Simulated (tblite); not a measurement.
Compound: C₅H₁₀F₃P.
Cartesian coordinates in Å at the GFN2-xTB level; atoms count from 1:
```xyz
19
C5H10F3P angstrom
C      2.8864    0.6424   -0.1244
C      2.0006   -0.3889   -0.8115
P      0.2783    0.2520   -1.1308
C     -0.4246   -0.0612    0.5816
C     -1.8642    0.4262    0.7207
C     -2.7832   -0.2688   -0.2596
F     -2.5577    0.1037   -1.5284
F     -2.6610   -1.6049   -0.2281
F     -4.0763   -0.0033   -0.0113
H      3.9025    0.2651   -0.0263
H      2.9148    1.5625   -0.7044
H      2.5153    0.8788    0.8708
H      2.4205   -0.6331   -1.7912
H      1.9511   -1.3103   -0.2249
H     -0.1689   -0.9516   -1.6870
H      0.1925    0.4972    1.2902
H     -0.3572   -1.1237    0.8297
H     -2.2481    0.2303    1.7248
H     -1.9308    1.4970    0.5178
```

Calculated harmonic vibrations of the isolated species, GFN2-xTB (tblite), most abundant isotopes, no scaling. Errors from tens to a few hundred cm⁻¹ against measured bands are possible. Modes of hydrogen on phosphorus can be 10 to 20 % off. One conformer, not necessarily the lowest.

Harmonic wavenumbers (cm⁻¹): 36.2, 46.2, 88.3, 100.3, 158.2, 189.8, 227.5, 241.9, 300.9, 338.2, 420.8, 476.6, 504.5, 573.7, 660.3, 690.9, 721.9, 768.4, 805.3, 870.2, 896.8, 948.6, 993.6, 1019.9, 1031.1, 1050.0, 1067.6, 1090.9, 1153.6, 1182.4, 1201.0, 1226.2, 1259.1, 1259.9, 1323.3, 1412.0, 1432.4, 1441.3, 1448.1, 1497.4, 1501.5, 2273.3, 2938.1, 2951.5, 2956.3, 2962.7, 2980.2, 2995.8, 3021.6, 3027.7, 3035.4.

A = 3401, B = 617.8, C = 598.1 MHz; mass 158.047 u (most abundant isotopes); point group C1, symmetry number 1.

Q: What is the zero-point energy?

A: Half the sum of the wavenumbers: 31400 cm⁻¹ = 375.62 kJ/mol.

Q: What is S at 298.15 K and 1 bar for an ideal gas of classical rigid rotors and harmonic oscillators?

A: Translation 172.00, rotation 125.21, vibration 142.60: S = 439.8 J/(mol K).

Q: And Cp and H(298.15 K) − H(0)?

A: Cp = 170.29 J/(mol K), of which vibrations give 137.03 (their classical limit is 51 R = 424.0); H(298.15 K) − H(0) = 31.31 kJ/mol without the zero-point energy, 21.39 from vibrations.

Q: How do the functions run with temperature in this model?

A: 
```tsv
T (K)	S (J/(mol K))	Cp (J/(mol K))	H − H(0) (kJ/mol)	G − H(0) (kJ/mol)	ln q(vib)
100	308.4	86.2	6.01	-24.84	2.49
200	381.0	127.6	16.71	-59.49	5.62
300	440.9	171.1	31.63	-100.63	8.57
500	547.4	248.6	74.01	-199.70	14.22
800	681.7	321.3	160.54	-384.79	22.15
1000	756.8	352.0	228.04	-528.80	27.01
```

q(vib) and H(0) count from the zero-point level.

Q: Which modes carry the vibrational entropy at 298.15 K?

A: 36.2 cm⁻¹: 22.83; 46.2 cm⁻¹: 20.81; 88.3 cm⁻¹: 15.47; 100.3 cm⁻¹: 14.43; 158.2 cm⁻¹: 10.76; 189.8 cm⁻¹: 9.33 J/(mol K); the other 45 give 48.97 together.

Q: What must be added to the electronic energy to get the Gibbs energy at 298.15 K and 1 bar?

A: ZPE + [H(298.15 K) − H(0)] − T·S = 375.62 + 31.31 − 131.13 = 275.80 kJ/mol.

Hindered rotation and anharmonicity are outside this model. Other conformers, if any are populated, would add a mixing term that is left out. The structure is chiral; the term R ln 2 for an equal mix with its mirror image is left out.

Time and hardware: the GFN2-xTB harmonic vibrations run behind this (19 atoms in its input) needed 0.74 s on one thread of Arm Neoverse V1. The host was shared, so the time is rough.
